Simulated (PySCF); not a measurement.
Point-charge models of `C1CCCOCC1` (oxepane) against its computed dipole.

Coordinates (GFN2-xTB, Å) and charges (e) from the PBE0/pcSseg-1 density (PySCF):

```tsv
atom	x	y	z	Mulliken	IAO	Hirshfeld	ESP-fitted
C1	-0.501	1.299	0.330	-0.2148	-0.2581	-0.0703	-0.0674
C2	0.793	1.235	-0.483	-0.2401	-0.2517	-0.0695	-0.0523
C3	1.675	0.041	-0.125	-0.2285	-0.2699	-0.0773	-0.0913
C4	0.948	-1.305	-0.204	+0.0603	-0.0552	+0.0028	+0.1042
O5	0.037	-1.470	0.862	-0.5238	-0.4062	-0.1470	-0.3799
C6	-1.300	-1.121	0.598	+0.0874	-0.0523	+0.0006	-0.0200
C7	-1.514	0.234	-0.094	-0.3003	-0.2812	-0.0759	-0.0664
H8	-0.274	1.184	1.391	+0.1226	+0.1345	+0.0359	+0.0707
H9	-0.949	2.284	0.185	+0.1174	+0.1340	+0.0370	+0.0229
H10	0.544	1.198	-1.547	+0.1084	+0.1214	+0.0320	+0.0359
H11	1.367	2.149	-0.311	+0.1179	+0.1341	+0.0377	+0.0233
H12	2.537	0.014	-0.794	+0.1122	+0.1332	+0.0396	+0.0230
H13	2.040	0.153	0.898	+0.1212	+0.1379	+0.0365	+0.0632
H14	0.449	-1.426	-1.173	+0.0904	+0.1109	+0.0337	+0.0580
H15	1.681	-2.112	-0.093	+0.1187	+0.1440	+0.0405	+0.0449
H16	-1.770	-1.115	1.586	+0.1127	+0.1449	+0.0408	+0.0952
H17	-1.781	-1.909	-0.006	+0.0979	+0.1138	+0.0289	+0.0535
H18	-2.526	0.565	0.148	+0.1244	+0.1415	+0.0428	+0.0375
H19	-1.467	0.111	-1.178	+0.1161	+0.1244	+0.0315	+0.0451
```

What dipole does each set of charges give (1 e·Å = 4.803 D), and what does the density give?

The full density gives (-0.34, 0.74, -1.10) D, 1.37 D in size; dipole vectors point from the negative to the positive end.

```tsv
scheme	μx	μy	μz	size (D)	share of the full size (%)	angle to the full dipole (°)
Mulliken	-0.47	0.70	-1.73	1.92	140	12
IAO	-0.47	0.86	-1.51	1.80	131	4
Hirshfeld	-0.16	0.29	-0.54	0.63	46	6
ESP-fitted	-0.36	0.73	-1.11	1.38	101	1
```

Which set comes closest?

Length of the difference vector: ESP-fitted 0.02 D, IAO 0.44 D, Mulliken 0.64 D, Hirshfeld 0.74 D. Closest: ESP-fitted. ESP charges are fitted to the potential around the molecule, whose slowest-falling term is the dipole's. The schemes that divide the density aren't constrained to reproduce the dipole.

What is left for the Hirshfeld atoms' own dipoles?

The Hirshfeld atoms' densities add up to the full density, so μ = Σ q r + Σ (atomic dipoles). The atomic dipoles sum to (-0.34, 0.74, -1.10) − (-0.16, 0.29, -0.54) = (-0.18, 0.45, -0.56) D, 0.74 D in size.

With the origin at the mean of the coordinates, (-0.001, 0.000, 0.000) Å, which are the largest single terms, by size, of the Hirshfeld dipole along the direction of the full one?

O5 +1.06, H15 -0.29, C2 -0.29, H16 -0.28, H10 +0.27 D; all 19 atoms together +0.63 D. The single terms depend on the origin, their sum doesn't.

Give the size of the full dipole in other units.

1.37 D = 0.539 au = 0.285 e·Å = 4.57 × 10⁻³⁰ C·m.

Isolated species at its GFN2-xTB geometry (one conformer only).

The PBE0/pcSseg-1 NMR shielding run behind this (19 atoms in its input) needed 22 s of wall time on one thread (processor not recorded).
